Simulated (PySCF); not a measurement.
B(H)2(OH)(NH3) (BH6NO), SMILES BO.N (of its parts, which are bonded in the computed structure), neutral, multiplicity 1.

Geometry: PBE0-D3(BJ)/def2-TZVP.

The numbers are results of TDDFT-CAM-B3LYP/def2-SVPD run with PySCF, not measurements.

Vertical excitations. Gas-phase values at a fixed geometry.

```json
[
 {"state": "S1", "energy (eV)": "6.23", "λ (nm)": "199", "f": "0.019", "main pairs": "HOMO→LUMO 95 %"},
 {"state": "S2", "energy (eV)": "6.84", "λ (nm)": "181", "f": "0.053", "main pairs": "HOMO−1→LUMO 86 %"},
 {"state": "S3", "energy (eV)": "7.16", "λ (nm)": "173", "f": "0.009", "main pairs": "HOMO→LUMO+1 83 %"},
 {"state": "S4", "energy (eV)": "7.70", "λ (nm)": "161", "f": "0.028", "main pairs": "HOMO−1→LUMO+1 82 %"},
 {"state": "S5", "energy (eV)": "7.94", "λ (nm)": "156", "f": "0.045", "main pairs": "HOMO→LUMO+2 93 %"},
 {"state": "S6", "energy (eV)": "8.16", "λ (nm)": "152", "f": "0.012", "main pairs": "HOMO→LUMO+3 92 %"},
 {"state": "S7", "energy (eV)": "8.60", "λ (nm)": "144", "f": "0.028", "main pairs": "HOMO−1→LUMO+2 85 %"},
 {"state": "S8", "energy (eV)": "8.70", "λ (nm)": "142", "f": "0.026", "main pairs": "HOMO−2→LUMO 53 %, HOMO→LUMO+4 22 %"},
 {"state": "S9", "energy (eV)": "8.73", "λ (nm)": "142", "f": "0.080", "main pairs": "HOMO−1→LUMO+3 47 %, HOMO→LUMO+4 39 %"},
 {"state": "S10", "energy (eV)": "8.82", "λ (nm)": "141", "f": "0.073", "main pairs": "HOMO−1→LUMO+3 35 %, HOMO−2→LUMO 29 %, HOMO→LUMO+4 22 %, HOMO−1→LUMO+2 7 %"},
 {"state": "T1", "energy (eV)": "6.06", "λ (nm)": "205", "f": "0", "main pairs": "HOMO→LUMO 92 %"},
 {"state": "T2", "energy (eV)": "6.58", "λ (nm)": "189", "f": "0", "main pairs": "HOMO−1→LUMO 85 %"},
 {"state": "T3", "energy (eV)": "6.91", "λ (nm)": "179", "f": "0", "main pairs": "HOMO→LUMO+1 79 %"},
 {"state": "T4", "energy (eV)": "7.43", "λ (nm)": "167", "f": "0", "main pairs": "HOMO−1→LUMO+1 78 %"}
]
```
Triplets are in the Tamm–Dancoff approximation, which puts them higher than full response would, so one can lie above its singlet here.
